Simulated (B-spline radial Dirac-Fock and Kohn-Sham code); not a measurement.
**Photoelectron lines of Fr⁺ at 6000 eV**

System: francium as Fr⁺ in the configuration [Xe] 4f14 5d10 6s2 6p6.

The run's input, task.json:

```json
{"items": [{
  "Z": 87,
  "q": 1,
  "cfg": [[1, 0, 2], [2, 0, 2], [2, 1, 6], [3, 0, 2], [3, 1, 6], [3, 2, 10], [4, 0, 2], [4, 1, 6], [4, 2, 10], [4, 3, 14], [5, 0, 2], [5, 1, 6], [5, 2, 10], [6, 0, 2], [6, 1, 6]],
  "A": 223,
  "rrms": 5.6951,
  "do": ["binding", "quiet", "photo", "scan"],
  "hv": [80, 141.0, 150, 264.0, 600, 1000, 3080.0, 4490.0, 4650.0, 6000, 22162.9, 36700.0, 39600.0, 59318.2, 100000, 108000.0]
}]}
```

Run with: `python xray_run.py task.json out`

The computed values come from a B-spline atomic structure program: the independent-particle Dirac-Slater model, thresholds from Dirac-Fock. The asymmetry parameter β is from the dipole term alone. Kinetic energies are from the vacuum level.

```tsv
subshell	electrons	binding (eV)	kinetic (eV)	σ (kb)	β
3s	2	4666.9	1333.1	11.1	1.83
3p1/2	2	4334.5	1665.5	16.5	1.44
3p3/2	4	3675.9	2324.1	36.2	1.53
3d3/2	4	3144.2	2855.8	38.9	1.23
3d5/2	6	3009.0	2991.0	51.9	1.23
4s	2	1169.0	4831.0	3.60	1.86
4p1/2	2	1021.6	4978.4	4.63	1.68
4p3/2	4	853.6	5146.4	9.13	1.74
4d3/2	4	615.6	5384.4	7.35	1.40
4d5/2	6	584.4	5415.6	9.75	1.31
4f5/2	6	270.9	5729.1	1.85	0.94
4f7/2	8	263.6	5736.4	2.27	0.91
5s	2	249.2	5750.8	0.898	1.87
5p1/2	2	193.1	5806.9	1.04	1.71
5p3/2	4	157.5	5842.5	1.96	1.77
5d3/2	4	73.45	5926.5	1.19	1.42
5d5/2	6	68.45	5931.5	1.55	1.31
6s	2	40.74	5959.3	0.161	1.87
6p1/2	2	24.82	5975.2	0.152	1.71
6p3/2	4	19.83	5980.2	0.265	1.77
```

Branching ratios of the spin-orbit partners (statistical value in brackets): 3p 2.19 (2.00), 3d 1.33 (1.50), 4p 1.97 (2.00), 4d 1.33 (1.50), 4f 1.23 (1.33), 5p 1.89 (2.00), 5d 1.31 (1.50), 6p 1.74 (2.00).
